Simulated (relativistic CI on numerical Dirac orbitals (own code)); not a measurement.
**One change at a time: At²²⁺**

Base calculation: Dirac-Coulomb-Breit CI, orbitals from a KLI potential per configuration, model QED, unscaled Slater integrals.

Configuration list (outside the closed core [Kr] 4d10): 4f¹⁴5s²5p, 4f¹⁴5s5p², 4f¹⁴5s²5d, 4f¹⁴5s5p5d, 4f¹⁴5s²5f, 4f¹³5s²5p², 4f¹⁴5s5p5f, 4f¹⁴5s²5g, 4f¹⁴5p²5d, 4f¹⁴5s²6s, 4f¹⁴5s5d², 4f¹⁴5s5p5g, 4f¹³5s²5p5d, 4f¹⁴5s²6p, 4f¹⁴5p²6s, 4f¹⁴5s5p6s, 4f¹⁴5s²6d, 4f¹⁴5s5d6s, 4f¹⁴5s5p6p, 4f¹⁴5p³, 4f¹³5p⁴, 4f¹⁴5p5d², 4f¹⁴5d³, 4f¹⁴5d²5f, 4f¹³5p²5d², 4f¹⁴5p5f², 4f¹⁴5d5f², 4f¹⁴5f³, 4f¹³5p²5f², 4f¹⁴5p²5f, 4f¹³5p³5f, 4f¹⁴5s5d5f. Double excitations out of closed p, d and f shells are left out; levels of such configurations are missing from the list, as are those of other unlisted configurations, and high levels can miss mixing partners. These lack a partner that the ground configuration has and come out too high: 4f¹³5s²5p5d, 4f¹⁴5s²5g, 4f¹⁴5s²6s, 4f¹⁴5s²6p, 4f¹⁴5s²6d.

Variants: (1) P86 correlation estimate; (2) Breit term removed. Shifts of the energy above 4f¹⁴5s²5p ²P°1/2, in cm⁻¹, for the lowest level and the first level of each name with at least 55 % of one term (blank where a level changes its place among those of its configuration and J or its character, or is not in the variant):

```tsv
Level	Base	Δ(1)	Δ(2)
4f¹⁴5s²5p ²P°1/2	0	0	0
4f¹⁴5s²5p ²P°3/2	320307	+12	+3380
4f¹⁴5s5p² ⁴P1/2	418685	+1342	-2690
4f¹⁴5s5p² ⁴P3/2	681811	+1341	+543
4f¹⁴5s5p² ²D3/2	772035	+1383	+856
4f¹⁴5s5p² ²P1/2	787183	+1356	+614
4f¹⁴5s²5d ²D3/2	1020387	+2100	+4758
4f¹⁴5s²5d ²D5/2	1101410	+2013	+5571
4f¹⁴5s5p² ²S1/2	1106731	+1359	+3993
4f¹⁴5s5p² ²P3/2	1126508	+1426	+4149
4f¹³5s²5p² ⁴F°9/2	1164477	+6135	-5180
4f¹³5s²5p² ²P°3/2	1186941	+5941	-5220
4f¹³5s²5p² ²H°11/2	1187304	+6135	-4939
4f¹³5s²5p² ²D°5/2	1193024	+6134	-5329
4f¹³5s²5p² ²G°9/2	1204009	+6135	-5083
4f¹³5s²5p² ⁴F°3/2	1211085	+6113	-3332
4f¹³5s²5p² ²P°1/2	1236735	+6131	-3429
4f¹³5s²5p² ²H°9/2	1240703	+6135	-3016
4f¹³5s²5p² ²D°3/2	1252748	+6131	-3401
4f¹⁴5s5p5d ⁴F°3/2	1356532	+3244	+1938
4f¹⁴5s5p5d ⁴D°1/2	1442192	+3249	+2111
4f¹³5s²5p² ⁴G°11/2	1509489	+6141	-1522
```

At this charge energies of transitions that change n are usually good to better than 1 %, and those within a shell (Δn = 0) to a few per cent.

Ionisation energy from the two ground configurations alone: base 617.004 eV; P86 correlation estimate 618.182 eV; Breit term removed 617.957 eV. The NIST ASD value (theoretical) is 630 eV. The gap of more than 2 % comes from missing correlation, or from a tabulated value that is itself an estimate.

LS names give the leading component of a level, which can be under half, so a name can repeat, a term be missing and a line seem to break the LS rules.

Time and hardware: 3 timed runs behind this needed 4.5 to 5.1 s of wall time each, on one thread of Intel Xeon 6975P-C (Granite Rapids). The hosts were shared with other jobs, which can slow a run.
